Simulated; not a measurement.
Reactions of C2H6O2Si2 (`O=C1C[SiH]1[SiH2]O`).

Isolated molecules relaxed with PBE0-D4/def2-TZVP; ΔE leaves out vibrations. CCSD(T)/CBS is the MP2 limit (def2-TZVPP, def2-QZVPP) plus CCSD(T) − MP2 in def2-TZVPP, frozen cores. This one scheme is used for every species, atoms too. DFT in def2-TZVPP. B3LYP here is the variant with VWN-RPA as its local correlation; programs differ in this. Open shells (•) are unrestricted, without spin–orbit coupling. Spin–orbit coupling would lower the free atoms: a little for C, O, Si. One conformer a species, not always the lowest.

```
                                                                  reaction  HF/CBS(def2) (eV)  B3LYP-D4 (eV)  CCSD/CBS(def2) (eV)  CCSD(T)/CBS(def2) (eV)
                     `O=C1C[SiH]1[SiH2]O` + H₂O → `O=C1C[SiH]1O` + silanol              -1.12          -0.85                -0.85                   -0.81
                         `O=C1C[SiH]1[SiH2]O` → 2 C• + 6 H• + 2 O• + 2 Si•              32.47          46.22                45.45                   46.34
                              `O=C1C[SiH]1[SiH2]O` → `O[Si]1([SiH3])C=CO1`              -2.08          -1.78                -1.98                   -1.94
               `O=C1C[SiH]1[SiH2]O` + CH₃SH → `CS[SiH2]O` + `O=C1C[SiH2]1`              -0.72          -0.65                -0.68                   -0.67
`O=C1C[SiH]1[SiH2]O` + `O[SiH](F)F` → `O[SiH2]O[SiH](F)F` + `O=C1C[SiH2]1`              -1.62          -1.27                -1.34                   -1.28
            `O=C1C[SiH]1[SiH2]O` + `N#CN` → `N#CN[SiH2]O` + `O=C1C[SiH2]1`              -0.89          -0.67                -0.74                   -0.71
                            `O=C1C[SiH]1[SiH2]O` → `O=CC1([SiH3])O[SiH2]1`               0.17           0.31                 0.31                    0.32
                          `O=C1C[SiH]1[SiH2]O` → `O=C1C[SiH2]1` + `O[SiH]`               1.78           1.91                 1.93                    1.96
                               `O=C1C[SiH]1[SiH2]O` → `O[SiH](O)C#C[SiH3]`              -3.09          -2.39                -2.72                   -2.64
                                `O=C1C[SiH]1[SiH2]O` → `O[SiH2]C#C[SiH2]O`              -2.90          -2.17                -2.51                   -2.41
```

Largest T1 diagnostic: 0.017, for `O=C1C[SiH2]1`.

Wall-clock times of runs on species here (3 to 12 atoms): PBE0-D4/def2-TZVPP single point (16 runs), 0.2 to 5.5 s each on 2 to 4 threads, plus one NVIDIA H100 GPU for one of the runs; CCSD(T)/def2-QZVPP single point (4 runs), 1.4 to 25 s each on 2 to 4 threads; PBE0-D4/def2-TZVP relaxation (16 runs), 0.8 s to 1.8 min each on 2 to 4 threads, plus one NVIDIA H100 GPU for one of the runs; PBE0-D4/def2-TZVP vibrational analysis (12 runs), 0.8 s to 4.1 min each on 2 to 4 threads, plus one NVIDIA H100 GPU for one of the runs. They ran on various AMD EPYC, Arm Neoverse and Intel Xeon processors (where recorded). Some hosts and some GPUs were shared, so the times are rough. The program was a development build.
